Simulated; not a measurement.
Single points on Cu(IH)(NCS) (C₄H₄CuN₃S).

```yaml
crystal:
  periodic: [false, false, false]
  atoms:
    - {symbol: Cu, position_ang: [0.000628, 0.004756, -1.576208]}
    - {symbol: C, position_ang: [-0.001970, -0.001838, 0.285452]}
    - {symbol: N, position_ang: [0.652926, 0.837007, 1.146449]}
    - {symbol: C, position_ang: [0.418118, 0.532299, 2.477849]}
    - {symbol: C, position_ang: [-0.424843, -0.549561, 2.473934]}
    - {symbol: N, position_ang: [-0.657948, -0.846004, 1.140355]}
    - {symbol: H, position_ang: [1.245714, 1.598751, 0.816446]}
    - {symbol: H, position_ang: [0.857319, 1.094141, 3.306917]}
    - {symbol: H, position_ang: [-0.865089, -1.116507, 3.298964]}
    - {symbol: H, position_ang: [-1.250268, -1.605764, 0.804984]}
    - {symbol: N, position_ang: [0.004603, 0.012134, -3.387222]}
    - {symbol: C, position_ang: [0.008174, 0.016947, -4.589195]}
    - {symbol: S, position_ang: [0.012626, 0.023620, -6.198726]}
basis:
  gaussian: {orbitals: def2-SVP, initial_orbitals: start.molden}
hamiltonian: {xc: {name: LC-wPBE, parameters: {omega: 0.3/bohr}}}
scf: {omitted_lower_state_checks: [starts]}
output: {orbitals: {seedname: orbitals}}
```

The file start.molden holds the orbitals of an earlier run on this structure, at another level or in another basis.

```sh
$ dft run in.yaml --threads 4 --pin off --events-out ev --progress --plain --max-ram 4787MiB
```

It prints (some lines left out):

```
Functional definition: LC-wPBE
1969 factors; their error is unknown
384 factors; integrals over basis functions are off by at most 6.9e-5 eV
mean field evaluation 1: about -64128.0126 eV, gradient 1.3e1 eV
mean field evaluation 2: about -64128.4305 eV, gradient 3.8e-1 eV
mean field evaluation 4: about -64128.3107 eV, gradient 4.2e-1 eV
mean field evaluation 8: about -64128.3110 eV, gradient 1.2e-5 eV
mean field -64128.31098356 eV, -2356.6719609154 hartree, gradient 1.2e-5 eV, S^2 0.000000; 0 other end points of the search recorded, 0 dependent functions left out
reference -64128.31098358 eV, -2356.6719609160 hartree; 47, 47 occupied and 120, 120 virtual orbitals, 1969 factors
Total energy: -64128.31098358 eV, -2356.6719609160 hartree
Checks for a lower state left out: starts
```

Hardware: 4 threads of AMD EPYC 9B45 on a shared host. Wall time 1.1 s.

First input, but with `gaussian: {orbitals: def2-TZVP, initial_orbitals: start.molden}`, `hamiltonian: {xc: pbe0, dispersion: d4}` (abridged; 3.4 s):

```
Functional definition: PBE0
mean field -64143.68273715 eV, -2357.2368624407 hartree, gradient 1.5e-5 eV, S^2 0.000000
Total energy: -64144.00342375 eV, -2357.2486474558 hartree
Checks for a lower state left out: starts
```

First input, but with `gaussian: {orbitals: def2-TZVP, initial_orbitals: start.molden}`, `hamiltonian: {xc: r2scan, dispersion: d4}` (abridged; 2.9 s):

```
Functional definition: r2SCAN
mean field -64158.64451720 eV, -2357.7866977159 hartree, gradient 2.1e-5 eV, S^2 0.000000
Total energy: -64158.73983421 eV, -2357.7902005516 hartree
Checks for a lower state left out: starts
```

As the first input, with `gaussian: {orbitals: def2-TZVP, initial_orbitals: start.molden}`, `hamiltonian: {xc: pbe, dispersion: d4}`, `output: {forces: true, orbitals: {seedname: orbitals}}` (abridged; 2.2 s):

```
Functional definition: PBE
mean field -64143.11813607 eV, -2357.2161137337 hartree, gradient 1.5e-5 eV, S^2 0.000000
Total energy: -64143.49652484 eV, -2357.2300192643 hartree
Atom 0 force     0.000300     0.000298    -0.126622 eV/Å
Atom 1 force     0.001025     0.000366     0.119981 eV/Å
Atom 2 force     0.025312     0.031338    -0.055920 eV/Å
Atom 3 force    -0.118835    -0.150379     0.166774 eV/Å
Atom 4 force     0.118732     0.149520     0.168327 eV/Å
Atom 5 force    -0.025908    -0.031377    -0.056539 eV/Å
Atom 6 force    -0.165710    -0.213125     0.081084 eV/Å
Atom 7 force    -0.150382    -0.192063    -0.279375 eV/Å
Atom 8 force     0.150577     0.193602    -0.278232 eV/Å
Atom 9 force     0.165673     0.212834     0.082136 eV/Å
Atom 10 force     0.002139     0.001737    -0.600134 eV/Å
Atom 11 force    -0.002524    -0.001374     0.508529 eV/Å
Atom 12 force    -0.000397    -0.001377     0.269991 eV/Å
Dipole moment:    -0.005048    -0.010557     2.819753 e Å
Checks for a lower state left out: starts
```

The first input with `gaussian: {orbitals: def2-TZVP, initial_orbitals: start.molden}`, `hamiltonian: {xc: {name: r2SCANh}, dispersion: d4}` (abridged; 4.4 s):

```
Functional definition: r2SCANh
mean field -64157.31883609 eV, -2357.7379798338 hartree, gradient 9.9e-6 eV, S^2 0.000000
Total energy: -64157.42062562 eV, -2357.7417205298 hartree
Checks for a lower state left out: starts
```

As the first input, with `gaussian: {orbitals: def2-TZVP, initial_orbitals: start.molden}`, `hamiltonian: {xc: {name: LC-wPBE}}` (abridged; 2.4 s):

```
Functional definition: LC-wPBE
mean field -64149.05577777 eV, -2357.4343180412 hartree, gradient 2.3e-5 eV, S^2 0.000000
Total energy: -64149.05577778 eV, -2357.4343180416 hartree
Checks for a lower state left out: starts
```

First input, but with `gaussian: {orbitals: def2-TZVP, initial_orbitals: start.molden}`, `hamiltonian: {xc: pbe}`, `correlation: {method: rpa, frozen_orbitals: {C: 1, Cu: 9, H: 0, "N": 1, S: 5}}` and without the key `output` (abridged; 4.8 s):

```
Functional definition: PBE
mean field -64143.11804243 eV, -2357.2161102925 hartree, gradient 8.8e-6 eV, S^2 0.000000
21 core orbitals not correlated: weight in the atoms' cores, before any rotation towards them, 1.000 or more for the frozen orbitals, at most 0.000 for the correlated occupied ones
Total energy: -64118.67393179 eV, -2356.3178057950 hartree
Checks for a lower state left out: starts
```

Geometry: PBE-D4/def2-SVP.

LC-ωPBE has ω = 0.4 bohr⁻¹. Correlated methods freeze 21 core orbitals.
